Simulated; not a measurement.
Program: an electronic-structure code.

Input file:

```yaml
crystal:
  periodic: [false, false, false]
  atoms:
    - { symbol: C, position_ang: [-0.390971, 1.610644, -0.385005] }
    - { symbol: B, position_ang: [0.262282, 0.258856, 0.204064] }
    - { symbol: F, position_ang: [1.505445, 0.382182, 0.960914] }
    - { symbol: C, position_ang: [0.423538, -1.228804, -0.422097] }
    - { symbol: O, position_ang: [1.588704, -1.789124, -0.012084] }
    - { symbol: S, position_ang: [-0.915679, -0.907158, 1.384308] }
    - { symbol: H, position_ang: [-1.342784, 1.377089, -0.966711] }
    - { symbol: H, position_ang: [0.349313, 2.009272, -1.173331] }
    - { symbol: H, position_ang: [-0.535725, 2.413164, 0.317134] }
    - { symbol: H, position_ang: [-0.267613, -1.76928, -1.086661] }
    - { symbol: H, position_ang: [1.913184, -0.88117, 0.56584] }
    - { symbol: H, position_ang: [-2.037674, -0.833463, 0.570687] }
magnetization:
  spin_polarized: true
  initial_magnetization: 1
basis:
  gaussian: { orbitals: STO-3G }
hamiltonian:
  xc: revpbe
md:
  timestep: 0.5
  n_steps: 25
  ensemble: nve
  temperature: 300.0
  initial_velocities: maxwell_boltzmann
  seed: 377032
```

Command:

```bash
$ dft run input.yaml --threads 1 --pin off --max-ram 2048MiB --backend cpu --events-out ev --progress --plain --runs-dir out
```

What happens when this is run?

The input was rejected before any iteration.

```
Error: a molecule whose nuclei and cores have a total charge of 56 cannot have a net charge of 0 together with 1 unpaired electrons
```

Timing: the revPBE/STO-3G dynamics run behind this (12 atoms in its input) lasted 0.03 s of wall time on one thread of Arm Neoverse V1. The host was shared, and the program was a development build.
